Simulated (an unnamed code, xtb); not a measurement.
**Isomers of C2HBGe in order of energy**

5 gas-phase structures of C2HBGe, found in a search over its isomers (lower ones may exist). Each was relaxed with GFN2-xTB; where two conformers were screened, the lower at r2SCAN-D4/def2-SVP is listed:

A. `[Ge]=[C]1B=C1`, a triplet
B. a singlet given by its coordinates
C. `B=C=[C]=[Ge]`, a triplet
D. a singlet given by its coordinates
E. `C#C[B]=[Ge]`, a triplet

D (Å):

```xyz
5

C    -1.5732    0.3517   -0.3483
C    -2.6965    1.1454   -0.9325
B    -2.9814   -0.0890   -0.1468
Ge   -0.9614    1.9053   -1.3224
H    -3.7382   -0.8361    0.2918
```

Close contacts (Å): C1–C2 1.49, C1–B3 1.49, C1–Ge4 1.93, C2–B3 1.49, C2–Ge4 1.93, B3–H5 1.15.

B (Å):

```
atom    x (Å)    y (Å)    z (Å)
   C   0.3012  -0.7165  -0.2269
   C  -0.2220  -1.6550   0.5245
   B   0.9384   0.5740  -0.2387
  Ge   0.4491  -0.1056   1.7688
   H   1.3836   1.3737  -0.9468
```

Close contacts (Å): C1–C2 1.31, C1–B3 1.44, C1–Ge4 2.09, C2–Ge4 2.10, B3–Ge4 2.18, B3–H5 1.16.

Problem. Which do you expect lowest at r2SCAN-D4/def2-SVP, and how would the others follow?

Solution. Calculated order at r2SCAN-D4/def2-SVP: D (0.0), C (3.8), E (7.3), B (9.2), A (25.4) kcal/mol.

Energies above the lowest of each column, in kcal/mol; the last columns are at B3LYP-D3(BJ)/def2-SVP geometries and were run for some of them only (a dash: not run or not comparable):

| structure | GFN2-xTB | HF/STO-3G | r2SCAN-D4/def2-SVP | B3LYP-D3(BJ)/def2-SVP | CCSD(T)/def2-TZVPP |
| --- | --- | --- | --- | --- | --- |
| D | 0.0 | 0.0 | 0.0 | 0.0 | 0.0 |
| C | – | 9.7 | 3.8 | 2.8 | 16.4 |
| E | – | 6.0 | 7.3 | 5.6 | 12.1 |
| B | 7.2 | 7.2 | 9.2 | 6.9 | 5.3 |
| A | – | 14.6 | 25.4 | – | – |

Every level run on D puts it lowest or level with the lowest. CCSD(T)/def2-TZVPP orders those it was run on as D (0.0), B (5.3), E (12.1), C (16.4) kcal/mol. Some further structures that were screened fall inside this span and aren't listed. Frequencies (B3LYP-D3(BJ)/def2-SVP) were run for B, C, D, E alone. GFN2-xTB has no spin polarisation and isn't compared across spin states. Open shells are spin-unrestricted, some with notable spin contamination.

Programs: unnamed code, xtb 6.7.1.

Wall times with 5 atoms in the input: unnamed code (22 runs), 0.76 s to 4.6 min each. They ran on one thread of AMD EPYC (Zen 3). The times give a sense of scale. The hosts were shared, and the unnamed code was a development build.
